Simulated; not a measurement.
Fe(1,2-C2B9H11)(CO)3 (C5H11B9FeO3) was relaxed with PBE-D4 (def2-SVP) in these states: charge +1 doublet, neutral singlet, neutral triplet. The geometries follow in no particular order.

A:

```xyz
29

Fe    0.6515    0.1939    1.4809
C     0.1425   -1.4164    0.1491
B     0.8934    1.1934   -0.3711
B    -0.7894   -0.3004   -2.1976
B     0.8856    0.2571   -1.8906
B     0.4477   -1.4239   -1.5390
B    -1.8095    0.2681   -0.8432
C     1.3107   -0.4724   -0.4184
B    -1.2067   -1.4260   -0.8876
B    -0.8332    1.2557    0.2701
B    -1.2199   -0.5290    0.6686
B    -0.5055    1.3077   -1.4984
H     0.4259   -2.3728    0.6100
H     1.7367    2.0579   -0.3629
H    -1.2209   -0.4496   -3.3127
H     1.7598    0.5028   -2.6801
H     0.9855   -2.3968   -1.9939
H    -2.9853    0.4962   -0.9715
H     2.3465   -0.8237   -0.2849
H    -1.9040   -2.4068   -0.9031
H    -1.3494    2.1670    0.8720
H    -1.9964   -0.9955    1.4637
H    -0.7072    2.3482   -2.0725
C     1.4032    1.7725    2.0051
O     1.8517    2.7569    2.3793
C     1.5506   -0.9651    2.6283
O     2.1158   -1.6583    3.3422
C    -0.6240    0.4245    2.7502
O    -1.3558    0.6346    3.6081
```

B:

```csv
atom,x (Å),y (Å),z (Å)
Fe1,-1.470,0.082,-0.740
C2,0.518,-0.502,-1.202
B3,-0.780,-0.427,1.232
B4,2.095,-0.156,1.037
B5,0.775,-1.296,1.407
B6,1.578,-1.366,-0.164
B7,1.359,1.407,0.585
C8,-0.132,-1.397,-0.024
B9,1.930,0.285,-0.683
B10,-0.416,1.294,0.753
B11,0.392,1.171,-0.891
B12,0.643,0.418,1.895
H13,0.541,-0.922,-2.216
H14,-1.610,-0.879,1.984
H15,3.179,-0.254,1.560
H16,0.819,-2.263,2.126
H17,2.121,-2.347,-0.607
H18,1.925,2.456,0.781
H19,-0.529,-2.387,-0.286
H20,2.813,0.466,-1.485
H21,-1.034,2.258,1.144
H22,0.451,1.964,-1.800
H23,0.677,0.733,3.062
C24,-2.968,-0.052,0.195
O25,-3.974,-0.096,0.763
C26,-2.120,-0.899,-2.088
O27,-2.528,-1.541,-2.961
C28,-1.947,1.623,-1.465
O29,-2.310,2.625,-1.912
```

C:

| atom | x (Å) | y (Å) | z (Å) |
| --- | --- | --- | --- |
| Fe1 | 0.2742 | -0.7549 | 1.5157 |
| C2 | -1.2448 | 0.5979 | 0.4278 |
| B3 | 0.4452 | -1.2899 | -0.5631 |
| B4 | -0.3989 | 0.9960 | -2.1503 |
| B5 | -0.6998 | -0.7481 | -1.8345 |
| B6 | -1.8005 | 0.4825 | -1.1854 |
| B7 | 0.9186 | 1.4951 | -1.0554 |
| C8 | -1.1840 | -0.8015 | -0.2266 |
| B9 | -0.7932 | 1.8253 | -0.6114 |
| B10 | 1.5165 | 0.0998 | -0.1336 |
| B11 | 0.3455 | 1.2347 | 0.6599 |
| B12 | 0.9667 | -0.0977 | -1.8245 |
| H13 | -2.0318 | 0.7872 | 1.1701 |
| H14 | 0.6997 | -2.4662 | -0.7005 |
| H15 | -0.5858 | 1.5086 | -3.2277 |
| H16 | -1.1213 | -1.5848 | -2.5948 |
| H17 | -2.9836 | 0.5435 | -1.4013 |
| H18 | 1.6448 | 2.4222 | -1.3276 |
| H19 | -1.9435 | -1.5382 | 0.0705 |
| H20 | -1.2618 | 2.9251 | -0.4500 |
| H21 | 2.6984 | 0.0545 | 0.1297 |
| H22 | 0.5187 | 2.1131 | 1.4729 |
| H23 | 1.7459 | -0.4198 | -2.6907 |
| C24 | 1.4475 | -2.1228 | 1.7025 |
| O25 | 2.2344 | -2.9623 | 1.7897 |
| C26 | -1.0902 | -1.3027 | 2.8609 |
| O27 | -1.4124 | -1.7982 | 3.8554 |
| C28 | 1.2232 | 0.1253 | 2.7706 |
| O29 | 1.8721 | 0.6762 | 3.5518 |

Q: Judge from the bond lengths which geometry belongs to which state (an estimate).

A: A is the charge +1 doublet (Fe1–C26 1.862 Å, Fe1–C2 2.151 Å, Fe1–C8 2.118 Å); B is the neutral singlet (Fe1–C26 1.790 Å, Fe1–C2 2.123 Å, Fe1–C8 2.119 Å); C is the neutral triplet (Fe1–C26 1.993 Å, Fe1–C2 2.307 Å, Fe1–C8 2.272 Å).

Time and hardware: 3 timed runs behind this (PBE-D4/def2-SVP relaxation; inputs of 29 atoms) needed 23 to 66 s of wall time each, on one NVIDIA H100 GPU, with 2 threads of AMD EPYC 7R13. Launch command: `dft run in.yaml --threads 2 --pin off --events-out ev --progress --plain --max-ram 22528MiB --backend cuda --devices 0, --max-vram 18GiB`. The hosts and some GPUs were shared, and the program was a development build.
